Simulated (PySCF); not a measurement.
## Simulated absorption spectrum

Species: cyclo-(Me2SnNMe)2, C6H18N2Sn2.
Structure used (PBE0-D3(BJ)/def2-SVP), in Å, numbered top down from 1:
```
atom  x, y, z in Å
Sn1   -0.3495   -0.6509   -1.3555
C2    -1.5684    0.4934   -2.7223
C3     0.1762   -2.5739   -2.1666
N4    -1.0267   -0.6998    0.5828
C5    -2.3223   -1.0460    1.0965
Sn6    0.4220    0.5114    1.3914
C7    -0.2352    2.4832    1.9740
C8     1.6075   -0.4209    2.9274
N9     1.2143    0.3656   -0.4974
C10    2.3005    1.0814   -1.1042
H11   -2.5799    0.0642   -2.7728
H12   -1.1314    0.4898   -3.7313
H13   -1.6372    1.5288   -2.3608
H14    0.6924   -3.1580   -1.3929
H15    0.8406   -2.4517   -3.0345
H16   -0.7270   -3.1127   -2.4883
H17   -2.7242   -1.9581    0.6161
H18   -3.1003   -0.2611    0.9740
H19   -2.2859   -1.2773    2.1780
H20   -0.7553    2.4475    2.9423
H21    0.6307    3.1557    2.0658
H22   -0.9179    2.8798    1.2098
H23    2.4323    0.2388    3.2332
H24    0.9840   -0.6408    3.8061
H25    2.0194   -1.3595    2.5324
H26    2.0394    2.0930   -1.4847
H27    3.1427    1.2248   -0.4008
H28    2.7290    0.5303   -1.9632
```

Level of theory: TDDFT B3LYP/def2-SVPD, vertical, gas phase, core orbitals frozen in the response, def2 core potentials past Kr in PySCF 2.14.0, density-fitted response routines. Spin–orbit coupling is left out.

Computed states:

| state | E (eV) | f |
| --- | --- | --- |
| S1 | 3.99 | 0.0010 |
| S2 | 4.01 | 0.0053 |
| S3 | 4.40 | 0.0002 |
| S4 | 4.49 | 0.064 |
| S5 | 4.62 | 0.0000 |
| S6 | 4.97 | 0.0012 |
| S7 | 5.21 | 0.0026 |
| S8 | 5.37 | 0.019 |
| S9 | 5.48 | 0.0016 |
| S10 | 5.56 | 0.045 |

Broadening: Gaussians 0.4 eV wide at half height, area fixed by f = 4.319×10⁻⁹ ∫ε dν̃. The width is an assumption, not a result. The curve ends short of the highest state used, and states not computed would add to its high-energy end.

Question: Give the broadened spectrum and its maxima.

Answer: 
| λ (nm) | ε (L mol⁻¹ cm⁻¹) |
| --- | --- |
| 249.8 | 306 |
| 253.1 | 369 |
| 256.5 | 631 |
| 259.8 | 1121 |
| 263.1 | 1842 |
| 266.4 | 2704 |
| 269.7 | 3532 |
| 273.0 | 4124 |
| 276.4 | 4332 |
| 279.7 | 4116 |
| 283.0 | 3579 |
| 286.3 | 2876 |
| 289.6 | 2169 |
| 292.9 | 1569 |
| 296.3 | 1115 |
| 299.6 | 828 |
| 302.9 | 659 |
| 306.2 | 562 |
| 309.5 | 500 |
| 312.8 | 448 |
| 316.2 | 392 |
| 319.5 | 332 |
| 322.8 | 270 |
| 326.1 | 210 |
| 329.4 | 156 |
| 332.7 | 112 |
| 336.1 | 76 |
| 339.4 | 50 |
| 342.7 | 32 |
| 346.0 | 20 |
| 349.3 | 12 |
| 352.6 | 7 |
| 356.0 | 4 |
| 359.3 | 2 |
| 362.6 | 1 |
| 365.9 | 1 |

Maxima: 276 nm (4.49 eV), ε about 4300, made up of S4 (100%) (ε in L mol⁻¹ cm⁻¹; maxima over ε = 5, shares over 10%). At its high-energy end, 4.96 eV, the curve is still rising (ε about 310, from S4, S6, S7 and S8).

Question: What would ε be at 4.49 eV, the highest of these maxima, with half the width (0.2 eV)?

Answer: About 8640 L mol⁻¹ cm⁻¹ against 4330, a factor of about 1.99; a lone state at its own centre would give exactly 2.

Question: Coming from long wavelengths, where does ε first pass 100 L mol⁻¹ cm⁻¹?

Answer: At about 334 nm (3.72 eV), 0.27 eV below S1.

Question: On this curve, what absorbance would a 10⁻⁵ mol/L sample give at 308 nm over a 1 cm path?

Answer: 308 nm is 4.025 eV, where ε is about 530 L mol⁻¹ cm⁻¹, so A = ε c l ≈ 0.0053 (Beer–Lambert, with the gas-phase spectrum and the assumed width).

One conformer stands for the species.

Timing: the TDDFT B3LYP/def2-SVPD run behind this (28 atoms in its input) took 2.1 min (wall time) on 2 threads of Intel Xeon 6975P-C, with a peak memory of 2.7 GiB. The host was shared, so the time is rough.
